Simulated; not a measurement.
**Nudged elastic band run: BBrFH$_{3}$**

The input (input.yaml):

```yaml
crystal:
  periodic: [false, false, false]
  atoms:
    - { symbol: B, position_ang: [-0.028825, -0.368526, -0.11757] }
    - { symbol: H, position_ang: [-0.073171, -0.736678, 1.032564] }
    - { symbol: F, position_ang: [1.157154, -0.308209, -0.698935] }
    - { symbol: H, position_ang: [-1.003454, -0.131791, -0.788228] }
    - { symbol: Br, position_ang: [-0.130358, 2.557175, 1.017625] }
    - { symbol: H, position_ang: [0.337153, 2.072729, 2.278744] }
basis:
  gaussian: { orbitals: def2-SVP }
hamiltonian:
  xc: b3lyp
  dispersion: d4
neb:
  order_check: false
  images: 9
  f_tol: 0.05
  max_iterations: 60
  final_atoms:
    - { symbol: B, position_ang: [-0.04150163, 0.60203606, -0.54680182] }
    - { symbol: H, position_ang: [0.28501843, -0.34433446, 2.38354957] }
    - { symbol: F, position_ang: [1.07731469, -0.06506412, -0.70197594] }
    - { symbol: H, position_ang: [-1.09455924, 0.02785032, -0.53404282] }
    - { symbol: Br, position_ang: [0.0277789, 2.50793311, -0.35611958] }
    - { symbol: H, position_ang: [0.00444785, 0.3562791, 2.47959059] }
  initial_path:
    images:
      - { positions_ang: [[-0.028825, -0.368526, -0.11757], [-0.073171, -0.736678, 1.032564], [1.157154, -0.308209, -0.698935], [-1.003454, -0.131791, -0.788228], [-0.130358, 2.557175, 1.017625], [0.337153, 2.072729, 2.278744]] }
      - { positions_ang: [[-0.02164418, -0.29744024, -0.09112826], [-0.05573289, -0.58340291, 1.13685687], [1.15512584, -0.24883014, -0.6893104], [-1.00794917, -0.11498727, -0.74557757], [-0.08909695, 2.49097086, 0.95215404], [0.27779635, 1.8383897, 2.16120532]] }
      - { positions_ang: [[-0.01446336, -0.22635448, -0.06468651], [-0.03829479, -0.43012783, 1.24114974], [1.15309769, -0.18945128, -0.6796858], [-1.01244435, -0.09818354, -0.70292714], [-0.04783589, 2.42476672, 0.88668307], [0.2184397, 1.6040504, 2.04366664]] }
      - { positions_ang: [[-0.00728254, -0.15526872, -0.03824477], [-0.02085668, -0.27685274, 1.34544261], [1.15106953, -0.13007243, -0.67006119], [-1.01693952, -0.08137981, -0.66027672], [-0.00657484, 2.35856259, 0.82121211], [0.15908305, 1.36971111, 1.92612797]] }
      - { positions_ang: [[-0.00010172, -0.08418296, -0.01180303], [-0.00341857, -0.12357765, 1.44973548], [1.14904138, -0.07069357, -0.66043659], [-1.0214347, -0.06457607, -0.61762629], [0.03468621, 2.29235845, 0.75574114], [0.0997264, 1.13537181, 1.80858929]] }
      - { positions_ang: [[0.0070791, -0.0130972, 0.01463871], [0.01401953, 0.02969743, 1.55402835], [1.14701322, -0.01131471, -0.65081199], [-1.02592987, -0.04777234, -0.57497586], [0.07594727, 2.22615431, 0.69027018], [0.04036975, 0.90103251, 1.69105061]] }
      - { positions_ang: [[-0.00263704, 0.10992945, -0.09764939], [0.06821931, -0.04510894, 1.71993259], [1.13307351, -0.02206459, -0.66104478], [-1.03965575, -0.03264781, -0.56678925], [0.06631359, 2.28251007, 0.48099222], [0.03318537, 0.79208183, 1.84875861]] }
      - { positions_ang: [[-0.01235319, 0.2329561, -0.2099375], [0.12241909, -0.11991532, 1.88583684], [1.11913381, -0.03281447, -0.67127757], [-1.05338162, -0.01752328, -0.55860264], [0.05667992, 2.33886583, 0.27171427], [0.02600099, 0.68313115, 2.0064666]] }
      - { positions_ang: [[-0.02206934, 0.35598275, -0.3222256], [0.17661887, -0.1947217, 2.05174108], [1.1051941, -0.04356436, -0.68151036], [-1.06710749, -0.00239874, -0.55041603], [0.04704625, 2.39522159, 0.06243632], [0.01881661, 0.57418046, 2.1641746]] }
      - { positions_ang: [[-0.03178548, 0.4790094, -0.43451371], [0.23081865, -0.26952808, 2.21764532], [1.09125439, -0.05431424, -0.69174315], [-1.08083336, 0.01272579, -0.54222942], [0.03741257, 2.45157735, -0.14684163], [0.01163223, 0.46522978, 2.32188259]] }
      - { positions_ang: [[-0.04150163, 0.60203606, -0.54680182], [0.28501843, -0.34433446, 2.38354957], [1.07731469, -0.06506412, -0.70197594], [-1.09455924, 0.02785032, -0.53404282], [0.0277789, 2.50793311, -0.35611958], [0.00444785, 0.3562791, 2.47959059]] }
```

Run as:

```bash
$ dft run input.yaml --threads 1 --pin off --max-ram 2048MiB --backend cpu --events-out ev --progress --plain --runs-dir out
```

Output, in part (warnings, iteration lines, the closing report on the highest movable image, with atoms numbered from 0):

```
NEB end point (image 0): max|allowed force component| = 2.043e-2 eV/Å (the criterion of neb.relax_end_points is 1.000e-2)
NEB end point (image 10): max|allowed force component| = 1.876e-2 eV/Å (the criterion of neb.relax_end_points is 1.000e-2)
NEB iter   1: max|band force component| = 4.598e0 eV/Å  barrier→ = 1.9047 eV  barrier← = 2.5187 eV  Δτ_max = 0.2000 Å  (262 SCF iters)
NEB iter   2: max|band force component| = 2.183e0 eV/Å  barrier→ = 0.9489 eV  barrier← = 1.5629 eV  Δτ_max = 0.2000 Å  (298 SCF iters)
NEB iter   3: max|band force component| = 1.302e0 eV/Å  barrier→ = 0.6634 eV  barrier← = 1.2774 eV  Δτ_max = 0.1190 Å  (277 SCF iters)
NEB iter   4: max|band force component| = 1.041e0 eV/Å  barrier→ = 0.5872 eV  barrier← = 1.2012 eV  Δτ_max = 0.1963 Å  (250 SCF iters)
NEB iter   5: max|band force component| = 6.325e-1 eV/Å  barrier→ = 0.6503 eV  barrier← = 1.2643 eV  Δτ_max = 0.0554 Å  (250 SCF iters)
NEB iter   6: max|band force component| = 3.641e-1 eV/Å  barrier→ = 0.6428 eV  barrier← = 1.2568 eV  CI = image 5  Δτ_max = 0.0480 Å  (258 SCF iters)
NEB iter   7: max|band force component| = 4.273e-1 eV/Å  barrier→ = 0.6509 eV  barrier← = 1.2649 eV  CI = image 5  Δτ_max = 0.0240 Å  (256 SCF iters)
NEB iter   8: max|band force component| = 2.939e-1 eV/Å  barrier→ = 0.6520 eV  barrier← = 1.2660 eV  CI = image 5  Δτ_max = 0.0240 Å  (249 SCF iters)
NEB iter   9: max|band force component| = 1.902e-1 eV/Å  barrier→ = 0.6496 eV  barrier← = 1.2636 eV  CI = image 5  Δτ_max = 0.0240 Å  (246 SCF iters)
NEB iter  10: max|band force component| = 2.237e-1 eV/Å  barrier→ = 0.6494 eV  barrier← = 1.2634 eV  CI = image 5  Δτ_max = 0.0120 Å  (234 SCF iters)
NEB iter  11: max|band force component| = 1.432e-1 eV/Å  barrier→ = 0.6493 eV  barrier← = 1.2633 eV  CI = image 5  Δτ_max = 0.0120 Å  (225 SCF iters)
NEB iter  12: max|band force component| = 2.979e-2 eV/Å  barrier→ = 0.6493 eV  barrier← = 1.2633 eV  CI = image 5  Δτ_max = 0.0000 Å  (427 SCF iters)
Total energy: -73478.58047069 eV, -2700.2880267273 hartree
Atom 0 at     0.024952     0.156318     0.111913 Å, force    -0.001345    -0.002338    -0.002390 eV/Å
Atom 1 at     0.019653    -0.202269     1.374745 Å, force    -0.001210     0.001566     0.000825 eV/Å
Atom 2 at     1.180337    -0.120533    -0.477319 Å, force     0.004738    -0.000304    -0.002009 eV/Å
Atom 3 at    -1.046037    -0.019845    -0.391755 Å, force    -0.001251     0.000825     0.002427 eV/Å
Atom 4 at     0.002226     2.408527     0.698581 Å, force    -0.000029     0.001703     0.000139 eV/Å
Atom 5 at     0.077368     0.862503     1.408036 Å, force    -0.000902    -0.001453     0.001008 eV/Å
Dipole moment:    -0.128313    -0.181909     0.246221 e Å
```

The forces met the threshold. A vibrational analysis at the climbing image gives one clearly imaginary mode, 782i cm⁻¹: a first-order saddle point. The orbitals stay closed-shell, which can raise the energy where a bond breaks towards radicals; this wasn't checked here.

Final band (atoms are numbered from 1 in the order of the input):

| image | path coordinate (Å) | energy (kJ/mol) | B1–H2 (Å) | Br5–H6 (Å) | B1–Br5 (Å) |
| --- | --- | --- | --- | --- | --- |
| 0 | 0.00 | 0.0 | 1.21 | 1.43 | 3.14 |
| 1 | 0.42 | 1.0 | 1.21 | 1.43 | 3.16 |
| 2 | 0.83 | 3.8 | 1.21 | 1.43 | 3.20 |
| 3 | 1.25 | 10.1 | 1.21 | 1.44 | 3.00 |
| 4 | 1.66 | 32.1 | 1.23 | 1.49 | 2.66 |
| 5 | 2.08 | 62.7 | 1.31 | 1.70 | 2.33 |
| 6 | 2.52 | 19.3 | 1.56 | 2.08 | 2.07 |
| 7 | 2.96 | -25.7 | 1.97 | 2.45 | 1.96 |
| 8 | 3.41 | -49.2 | 2.36 | 2.83 | 1.93 |
| 9 | 3.85 | -57.5 | 2.74 | 3.21 | 1.92 |
| 10 | 4.29 | -59.2 | 3.10 | 3.56 | 1.92 |

Time of the run: 5.1 min on 1 thread of Intel(R) Xeon(R) Platinum 8259CL CPU @ 2.50GHz (Skylake/Cascade Lake), on a shared host, peak memory 0.16 GiB.
